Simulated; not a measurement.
## Molecular dynamics of CH7BOSSi

The input (input.yaml):

```yaml
crystal:
  periodic: [false, false, false]
  atoms:
    - { symbol: O, position_ang: [-0.821554, 1.581252, 2.276332] }
    - { symbol: B, position_ang: [-0.802577, 1.562002, 0.924665] }
    - { symbol: C, position_ang: [0.156655, 0.524177, 0.220079] }
    - { symbol: S, position_ang: [-0.889402, -0.719549, -0.6276] }
    - { symbol: Si, position_ang: [0.674034, -1.937534, -1.382246] }
    - { symbol: H, position_ang: [-1.485831, 2.273455, 2.597347] }
    - { symbol: H, position_ang: [-1.488968, 2.280095, 0.293538] }
    - { symbol: H, position_ang: [0.824831, 0.038731, 0.947544] }
    - { symbol: H, position_ang: [0.792384, 1.04196, -0.516218] }
    - { symbol: H, position_ang: [1.552577, -1.191428, -2.256289] }
    - { symbol: H, position_ang: [1.483471, -2.485999, -0.316233] }
    - { symbol: H, position_ang: [0.081278, -3.022361, -2.126719] }
basis:
  gaussian: { orbitals: STO-3G }
hamiltonian:
  xc: pbe0
  dispersion: d4
md:
  timestep: 0.5
  n_steps: 250
  ensemble: nvt_langevin
  temperature: 50.0
  initial_velocities: maxwell_boltzmann
  seed: 765143
  friction: 0.05
  temperature_schedule:
    - { n_steps: 62, end_temperature: 50.0 }
    - { n_steps: 188, end_temperature: 150.0 }
```

Run as:

```bash
$ dft run input.yaml --threads 1 --pin off --max-ram 2048MiB --backend cpu --events-out ev --progress --plain --runs-dir out
```

It starts from a relaxed structure.

Output, in part (one step line in 9, the closing report, with atoms numbered from 0):

```
md step     0: t =     0.00 fs  T =    45.8 K (target 50.0 K)  F+E_penalty+E_count = -22317.60799741 eV  E_kin = 0.071093 eV  (21 SCF iters)
md step     9: t =     4.50 fs  T =    33.6 K (target 50.0 K)  F+E_penalty+E_count = -22317.57350488 eV  E_kin = 0.052093 eV  (21 SCF iters)
md step    18: t =     9.00 fs  T =    22.3 K (target 50.0 K)  F+E_penalty+E_count = -22317.55961514 eV  E_kin = 0.034550 eV  (20 SCF iters)
md step    27: t =    13.50 fs  T =    37.2 K (target 50.0 K)  F+E_penalty+E_count = -22317.58671165 eV  E_kin = 0.057683 eV  (21 SCF iters)
md step    36: t =    18.00 fs  T =    30.3 K (target 50.0 K)  F+E_penalty+E_count = -22317.57732472 eV  E_kin = 0.047013 eV  (21 SCF iters)
md step    45: t =    22.50 fs  T =    37.9 K (target 50.0 K)  F+E_penalty+E_count = -22317.56425523 eV  E_kin = 0.058778 eV  (20 SCF iters)
md step    54: t =    27.00 fs  T =    47.3 K (target 50.0 K)  F+E_penalty+E_count = -22317.56552632 eV  E_kin = 0.073440 eV  (20 SCF iters)
md step    63: t =    31.50 fs  T =    38.2 K (target 50.3 K)  F+E_penalty+E_count = -22317.56402265 eV  E_kin = 0.059212 eV  (20 SCF iters)
md step    72: t =    36.00 fs  T =    30.7 K (target 55.1 K)  F+E_penalty+E_count = -22317.54389152 eV  E_kin = 0.047564 eV  (20 SCF iters)
md step    81: t =    40.50 fs  T =    42.6 K (target 59.8 K)  F+E_penalty+E_count = -22317.54808756 eV  E_kin = 0.066117 eV  (21 SCF iters)
md step    90: t =    45.00 fs  T =    77.0 K (target 64.6 K)  F+E_penalty+E_count = -22317.56499155 eV  E_kin = 0.119494 eV  (20 SCF iters)
md step    99: t =    49.50 fs  T =    60.9 K (target 69.4 K)  F+E_penalty+E_count = -22317.55571363 eV  E_kin = 0.094411 eV  (21 SCF iters)
md step   108: t =    54.00 fs  T =    68.0 K (target 74.2 K)  F+E_penalty+E_count = -22317.56548706 eV  E_kin = 0.105502 eV  (22 SCF iters)
md step   117: t =    58.50 fs  T =    47.8 K (target 79.0 K)  F+E_penalty+E_count = -22317.55161320 eV  E_kin = 0.074122 eV  (19 SCF iters)
md step   126: t =    63.00 fs  T =    60.9 K (target 83.8 K)  F+E_penalty+E_count = -22317.52850974 eV  E_kin = 0.094449 eV  (20 SCF iters)
md step   135: t =    67.50 fs  T =    65.2 K (target 88.6 K)  F+E_penalty+E_count = -22317.52488891 eV  E_kin = 0.101084 eV  (21 SCF iters)
md step   144: t =    72.00 fs  T =   100.4 K (target 93.4 K)  F+E_penalty+E_count = -22317.53718849 eV  E_kin = 0.155743 eV  (20 SCF iters)
md step   153: t =    76.50 fs  T =    57.5 K (target 98.1 K)  F+E_penalty+E_count = -22317.48013857 eV  E_kin = 0.089170 eV  (20 SCF iters)
md step   162: t =    81.00 fs  T =    95.7 K (target 102.9 K)  F+E_penalty+E_count = -22317.50237582 eV  E_kin = 0.148434 eV  (21 SCF iters)
md step   171: t =    85.50 fs  T =    93.7 K (target 107.7 K)  F+E_penalty+E_count = -22317.50313427 eV  E_kin = 0.145270 eV  (21 SCF iters)
md step   180: t =    90.00 fs  T =   114.2 K (target 112.5 K)  F+E_penalty+E_count = -22317.45113463 eV  E_kin = 0.177077 eV  (21 SCF iters)
md step   189: t =    94.50 fs  T =   115.9 K (target 117.3 K)  F+E_penalty+E_count = -22317.48192920 eV  E_kin = 0.179702 eV  (20 SCF iters)
md step   198: t =    99.00 fs  T =   101.3 K (target 122.1 K)  F+E_penalty+E_count = -22317.46641950 eV  E_kin = 0.157111 eV  (20 SCF iters)
md step   207: t =   103.50 fs  T =   100.4 K (target 126.9 K)  F+E_penalty+E_count = -22317.44793302 eV  E_kin = 0.155740 eV  (20 SCF iters)
md step   216: t =   108.00 fs  T =    93.0 K (target 131.6 K)  F+E_penalty+E_count = -22317.47480107 eV  E_kin = 0.144249 eV  (21 SCF iters)
md step   225: t =   112.50 fs  T =   112.9 K (target 136.4 K)  F+E_penalty+E_count = -22317.49793595 eV  E_kin = 0.175051 eV  (21 SCF iters)
md step   234: t =   117.00 fs  T =    73.6 K (target 141.2 K)  F+E_penalty+E_count = -22317.45938172 eV  E_kin = 0.114135 eV  (22 SCF iters)
md step   243: t =   121.50 fs  T =    97.4 K (target 146.0 K)  F+E_penalty+E_count = -22317.48829090 eV  E_kin = 0.151094 eV  (21 SCF iters)
md step   250: t =   125.00 fs  T =   156.6 K (target 149.7 K)  F+E_penalty+E_count = -22317.53714264 eV  E_kin = 0.242871 eV  (22 SCF iters)
Total energy: -22317.53716098 eV, -820.1543632960 hartree
Atom 0 at    -0.947152     1.523613     2.345209 Å, force    -0.087243    -0.089797    -0.365976 eV/Å
Atom 1 at    -0.879035     1.549848     0.988997 Å, force     0.620780    -0.335335     0.182723 eV/Å
Atom 2 at     0.087284     0.548387     0.226100 Å, force     0.490849     0.400025     0.209627 eV/Å
Atom 3 at    -0.983432    -0.673815    -0.612760 Å, force     0.175243    -0.092426    -0.046199 eV/Å
Atom 4 at     0.597296    -1.830145    -1.431713 Å, force    -0.702847    -0.846779     0.379152 eV/Å
Atom 5 at    -1.659876     2.193284     2.603995 Å, force     0.069071     0.016636     0.281832 eV/Å
Atom 6 at    -1.530094     2.303654     0.402090 Å, force    -0.422328     0.370902    -0.435102 eV/Å
Atom 7 at     0.761560     0.033880     0.938870 Å, force    -0.118623     0.133855    -0.183574 eV/Å
Atom 8 at     0.741799     1.087971    -0.510428 Å, force    -0.587632    -0.334731     0.497525 eV/Å
Atom 9 at     1.319596    -1.074216    -2.380811 Å, force     0.521930     0.491618    -0.635974 eV/Å
Atom 10 at     1.548269    -2.289580    -0.430938 Å, force    -0.227607     0.040883    -0.099211 eV/Å
Atom 11 at    -0.017269    -2.966154    -2.110393 Å, force     0.268407     0.245150     0.215177 eV/Å
Dipole moment:    -0.003475     0.190651     0.169611 e Å
```

The run went to its last step. The schedule's set-point averaged 117 K over the second half and the system 94 K, so it lags behind the ramp. A run of 0.12 ps of so small a system gives no equilibrium averages. Limits of this set-up: minimal basis.

The same pairs are bonded in the first frame and the last. Pairs count as bonded within 1.25 times the sum of covalent radii (0.12 Å more for H–H).

Last frame:

```xyz
12
Properties=species:S:1:pos:R:3
O -0.947 1.524 2.345
B -0.879 1.550 0.989
C 0.087 0.548 0.226
S -0.983 -0.674 -0.613
Si 0.597 -1.830 -1.432
H -1.660 2.193 2.604
H -1.530 2.304 0.402
H 0.762 0.034 0.939
H 0.742 1.088 -0.510
H 1.320 -1.074 -2.381
H 1.548 -2.290 -0.431
H -0.017 -2.966 -2.110
```

Run time: 10 min on 1 CPU thread of a shared host.
